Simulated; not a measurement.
Al2FH3OSi (`O[SiH]1[AlH][Al]1[F]`). Charge 0, multiplicity 1.

```xyz
8

O    -1.543   -0.315   -1.860
Si   -0.484    0.157   -0.689
Al    1.692   -0.450    0.093
Al    0.161    1.085    1.408
F    -0.146    2.265    2.524
H    -2.480   -0.177   -1.700
H    -0.094   -1.085    0.332
H     2.893   -1.480   -0.109
```

(1) What are the harmonic wavenumbers in cm⁻¹ at PBE0-D4/def2-TZVP (finite differences of forces, unscaled)? (Best estimate.)

(2) Is this a minimum?

(3) Give the ideal-gas thermochemistry at 298.15 K and 1 bar (rigid rotor, harmonic oscillator; point group C1, symmetry number 1).

(4) Rotational constants (cm⁻¹)?

## Answers

(1) Computed: 88, 125, 157, 207, 237, 298, 352, 404, 431, 460, 514, 763, 840, 904, 911, 1488, 1877, 3889.

(2) Yes, all 18 modes are real.

(3) Zero-point energy 83.4 kJ/mol; H(298) − E = 107.1 kJ/mol; entropy 370.3 J/(mol·K), of which translation 168.6, rotation 119.3, vibration 82.4; G(298) − E = -3.3 kJ/mol. Modes under 100 cm⁻¹ are hindered rotations or soft bends, so the harmonic entropy is rough.

(4) 0.1096, 0.05053, 0.03493.

Wall times of runs on this molecule (8 atoms): PBE0-D4/def2-TZVP relaxation, 69 s; PBE0-D4/def2-TZVP vibrational analysis, 3.1 min. They ran on 2 threads of Arm Neoverse V1. The hosts were shared, and the program was a development build.
